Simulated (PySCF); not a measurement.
Intended: F$_{6}$Si$_{2}$, charge -1, doublet, geometry from GFN2-xTB (a state made from the parent by changing its charge; the spin is typed, not shown lowest), WB97X/3-21G (PySCF).

PySCF was given this input:
```python
from pyscf import gto, scf, dft

mol = gto.M(
    atom='''
F 
Si 1 1.683555
F  2 1.633591 1 92.783137
F  2 1.633591 3 98.863090 1 93.255072
Si 2 2.264172 3 102.394150 1 -161.871712
F  5 1.633591 2 102.394149 3 77.888907
F  5 1.633591 6 98.863090 2 -104.873216
F  5 1.683555 7 92.783137 6 93.255072
''',
    basis='3-21g',
    charge=-1,
    spin=1,
    verbose=4,
)

mf = dft.UKS(mol)
mf.xc = 'wb97x'
mf.kernel
print('E =', mf.e_tot)
```

Output, abridged:

```
PySCF version 2.14.0

[INPUT] verbose = 4
[INPUT] num. atoms = 8
[INPUT] num. electrons = 83
[INPUT] charge = -1
[INPUT] spin (= nelec alpha-beta = 2S) = 1
[INPUT] symmetry False subgroup None
[INPUT] Mole.unit = angstrom
[INPUT] Symbol           X                Y                Z      unit          X                Y                Z       unit  Magmom
[INPUT]  1 F      0.000000000000   0.000000000000   0.000000000000 AA    0.000000000000   0.000000000000   0.000000000000 Bohr   0.0
[INPUT]  2 Si     1.683555000000   0.000000000000   0.000000000000 AA    3.181457865642   0.000000000000   0.000000000000 Bohr   0.0
[INPUT]  3 F      1.762875324713   0.000000000000   1.631664132525 AA    3.331351555461   0.000000000000   3.083398337748 Bohr   0.0
[INPUT]  4 F      1.762875325626   1.611480734427  -0.255846992935 AA    3.331351557187   3.045257243080  -0.483480746440 Bohr   0.0
[INPUT]  5 Si     3.759113811586  -0.688068692444  -0.587445265288 AA    7.103695574968  -1.300261383607  -1.110110664567 Bohr   0.0
[INPUT]  6 F      3.679793470586  -2.299549426859  -0.331598277046 AA    6.953801854370  -4.345518626665  -0.626629926995 Bohr   0.0
[INPUT]  7 F      3.679793479002  -0.688068686487  -2.219109397430 AA    6.953801870274  -1.300261372350  -4.193509001592 Bohr   0.0
[INPUT]  8 F      5.442668811586  -0.688068709795  -0.587445273410 AA   10.285153440610  -1.300261416395  -1.110110679915 Bohr   0.0

nuclear repulsion = 606.549029576167
number of shells = 44
number of NR pGTOs = 144
number of NR cGTOs = 80
basis = 3-21g
ecp = {}
E = 0
```

**Question.** Why isn't this the intended calculation, and what should change?

**Answer.** mf.kernel was named but not called. No SCF is run; the script ends without an error and prints an energy of 0. Mend: mf.kernel().
```diff
 mf.xc = 'wb97x'
-mf.kernel
-print('E =', mf.e_tot)
+mf.kernel()
+mf.analyze()
```
The mended run converges to -1171.89879 Eh.
